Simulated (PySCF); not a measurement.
# What binds to isothiocyanic acid, and how strongly

Gas-phase complexes of isothiocyanic acid, each in one structure from a short search with a few starts, optimised by PBE0-D3(BJ)/def2-SVPD; other ways of binding may lie lower. Energies in kcal/mol, PBE0-D3(BJ)/def2-TZVPD, counterpoise-corrected (PySCF): interaction is complex less parts frozen as they stand in it, binding adds what it costs to deform them. Contacts are written partner···isothiocyanic acid; electrostatic, Pauli and orbital are terms of the uncorrected same energy, whose rest is dispersion or correlation.

Frequency runs check all these structures; an imaginary mode is left, so that the point isn't a minimum, in the complex with carbon monoxide (51i cm⁻¹).

(1) Order these partners of isothiocyanic acid by binding energy, strongest first: acetylene, phosphonium, hydrogen bromide, thioformaldehyde, carbon monoxide, silane.

Answers

(1) phosphonium (-12.7), thioformaldehyde (-6.2), acetylene (-3.8), hydrogen bromide (-3.4), silane (-1.7), carbon monoxide (-1.0).
| partner | contact | distance (Å) | binding | interaction | electrostatic | Pauli | orbital |
| --- | --- | --- | --- | --- | --- | --- | --- |
| phosphonium | P···S | 3.15 | -12.7 | -14.4 | -11.7 | 10.8 | -11.9 |
| thioformaldehyde | S···H | 2.26 | -6.2 | -6.7 | -8.5 | 10.3 | -7.2 |
| acetylene | C···H | 2.35 | -3.8 | -4.2 | -4.8 | 4.7 | -3.3 |
| hydrogen bromide | H···N | 1.95 | -3.4 | -3.6 | -6.6 | 10.4 | -6.6 |
| silane | Si···N | 3.36 | -1.7 | -1.7 | -1.5 | 2.0 | -0.8 |
| carbon monoxide | C···N | 3.21 | -1.0 | -1.0 | -0.8 | 1.0 | -0.4 |

Cost: 12 timed runs behind this (inputs of 6 to 9 atoms) needed 13 s to 7.1 min of wall time each (median 81 s), on one thread of various AMD EPYC, Arm Neoverse and Intel Xeon processors. The hosts were shared, so the times are rough.
